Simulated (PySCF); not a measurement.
# Structure from 2D NMR

Compound of formula C$_{5}$H$_{10}$O$_{3}$Si. Correlations simulated from computed shifts and the bond graph:

HSQC (one-bond C–H):
```tsv
δH	δC
5.28	70.3
3.87	55.9
3.10	34.6
2.26	34.6
1.38	3.3
1.27	3.3
```

COSY cross peaks (H two or three bonds apart, from the bond graph; peaks can be absent where the dihedral angle is near 90°):
```tsv
δH	δH
5.28	4.99
5.28	4.97
5.28	3.10
5.28	2.26
4.99	4.97
4.99	1.38
4.99	1.27
4.97	1.38
4.97	1.27
3.10	2.26
3.10	1.38
3.10	1.27
2.26	1.38
2.26	1.27
1.38	1.27
```

HMBC (two and three bonds, from the bond graph):
```tsv
δH	δC
5.28	164.1, 34.6, 3.3
4.99	70.3, 34.6, 3.3
4.97	70.3, 34.6, 3.3
3.87	164.1
3.10	70.3, 3.3
2.26	70.3, 3.3
1.38	70.3, 34.6
1.27	70.3, 34.6
```

Carbons without hydrogens: δ 164.1.

Computed data (PySCF 2.14): GFN2-xTB structure, NMR shieldings at PBE0/pcSseg-1/GIAO. One conformer, non-relativistic, one averaged value for each set of equivalent atoms, no solvent.

References, each an isolated molecule treated in the same way: TMS for 1H (σ = 31.72 ppm), 13C (σ = 186.93 ppm).

Exchangeable hydrogens are left out of these lists.

Assemble the structure.

## Answers

`[SiH2]1[C@@H](OC(OC)=O)CC1`.

Atom-mapped SMILES (the numbers label the heavy atoms): `[CH3:1][O:2][C:3](=[O:4])[O:5][C@H:6]1[CH2:7][CH2:8][SiH2:9]1`. Hydrogens are named by the atom that carries them. Ha(C7), Ha(C8), Ha(Si9) are cis to O5 on the ring; Hb(C7), Hb(C8), Hb(Si9) are trans to O5 on the ring.

1. δC 164.1 is C3, a carbonate carbon.
2. δC 70.3 is C6, an sp3 CH bonded to O and Si (δH 5.28).
3. δC 55.9 is C1, a methyl carbon bonded to O (δH 3.87).
4. δC 34.6 is C7, an sp3 CH2 in a ring (δH 3.10, 2.26).
5. δC 3.3 is C8, an sp3 CH2 bonded to Si (δH 1.38, 1.27).
6. HMBC from δH 5.28 reaches the proton-free carbon C3.
7. HMBC from δH 3.87 reaches the proton-free carbon C3.
8. COSY links 5.28–4.99, 5.28–4.97, 5.28–3.10, 5.28–2.26, 4.99–4.97, 4.99–1.38.

The data come from this structure; uniqueness wasn't tested.

Shifts are as computed. Against solution values, carbons near 30 ppm lie about +3 ppm off and those near 130 ppm about +5 ppm. Of 1211 compounds with measured shifts, 218 miss one by over three times the rms of a fit or turn the order of signals round; such compounds aren't used in these exercises.

Cost: the PBE0/pcSseg-1 NMR shielding run behind this (19 atoms in its input) took 51 s on one thread of Intel Xeon Platinum 8488C, with a peak memory of 0.95 GiB. The host was shared with other jobs, which can slow a run.
